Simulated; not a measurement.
Reactions of CH4BFOSi, SMILES `O=CB[SiH2]F`.

Calculated with an electronic-structure code (gas phase, PBE0-D4/def2-TZVP geometries, no zero-point term in ΔE). CBS: MP2 limit from def2 TZ/QZ plus the TZ coupled-cluster correction, frozen cores. This one scheme is used for every species. DFT in def2-TZVPP. For Br outer-core shells are correlated without core-valence functions, which leaves a few kJ/mol of doubt a bond. Scalar relativity is left out up to krypton. One conformer a species, not always the lowest. Close contacts that the SMILES don't draw, and that count in the energies: B···O 1.95 Å in `O=CB[SiH2]F`.

```
                                                   reaction  CCSD(T)/def2-SVP (kJ/mol)  HF/CBS(def2) (kJ/mol)  PBE0-D4 (kJ/mol)  CCSD(T)/CBS(def2) (kJ/mol)
            `O=CB[SiH2]F` + SiH₄ → `F[SiH2]B[SiH3]` + `C=O`                         19                     -7                16                          15
          `O=CB[SiH2]F` + `N=CCl` → `O=CBCl` + `N=C[SiH2]F`                       -146                   -168              -121                        -138
                    `O=CB[SiH2]F` + H₂ → `B[SiH2]F` + `C=O`                        -17                    -68                -6                         -13
                         `O=CB[SiH2]F` → `O=CBF` + `[SiH2]`                        164                    165               228                         212
               `O=CB[SiH2]F` + CH₃OH → `COBC=O` + `F[SiH3]`                       -191                   -208              -154                        -169
`O=CB[SiH2]F` + `F[SiH](F)S` → `F[SiH2]S[SiH](F)F` + `BC=O`                        -70                    -94               -77                         -83
            `O=CB[SiH2]F` + `O=CO` → `O=CO[SiH2]F` + `BC=O`                        -95                   -138               -89                        -108
                 `O=CB[SiH2]F` + HBr → `O=CBBr` + `F[SiH3]`                       -101                   -131               -89                        -101
      `O=CB[SiH2]F` + `O[SiH3]` → `O=CBO[SiH3]` + `F[SiH3]`                       -190                   -198              -147                        -163
                              `O=CB[SiH2]F` → `F[SiH]1BCO1`                        -64                   -111              -103                        -105
```

Largest T1 diagnostic: 0.021, for `BC=O`.

Wall-clock times of runs on species here (2 to 10 atoms): CCSD(T)/def2-SVP single point (24 runs), 0.1 to 15 s each; PBE0-D4/def2-TZVPP single point (24 runs), 0.05 to 8.5 s each; CCSD(T)/def2-TZVPP single point (24 runs), 0.1 s to 4.1 min each; PBE0-D4/def2-TZVP relaxation (24 runs), 0.15 s to 2.3 min each; PBE0-D4/def2-TZVP vibrational analysis (24 runs), 0.15 s to 4.5 min each. They ran on 2 to 4 threads of various AMD EPYC, Arm Neoverse and Intel Xeon processors (where recorded). Some hosts were shared with other jobs. The program was a development build.
